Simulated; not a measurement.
Results at the PBE0-D4/def2-TZVP geometry: LUMO energy (B3LYP/def2-TZVPP) -1.47 eV; HOMO–LUMO gap (PBE0/def2-TZVPP) 5.29 eV; HOMO energy (PBE0/def2-TZVPP) -6.54 eV.

Each molecule was computed in one conformer, which needn't be the lowest.

(1) Which molecule gave them?
A. `C[SiH]1CO[SiH2]1`
B. `[AlH2][O]B1CC1`
C. `CCC=S`
D. `O[SiH2]C1=NC1`

## Answers

(1) B. The others give `O[SiH2]C1=NC1`: -1.33, 6.58, -7.68; `CCC=S`: -2.28, 4.33, -6.41; `C[SiH]1CO[SiH2]1`: -0.45, 7.16, -7.42.

B3LYP here is the variant with VWN-RPA as its local correlation; programs differ in this.

Wall time of a run on species here: PBE0-D4/def2-TZVP vibrational analysis, 2.3 min. It ran on 2 threads of AMD EPYC 7B13. Shared host; development build.
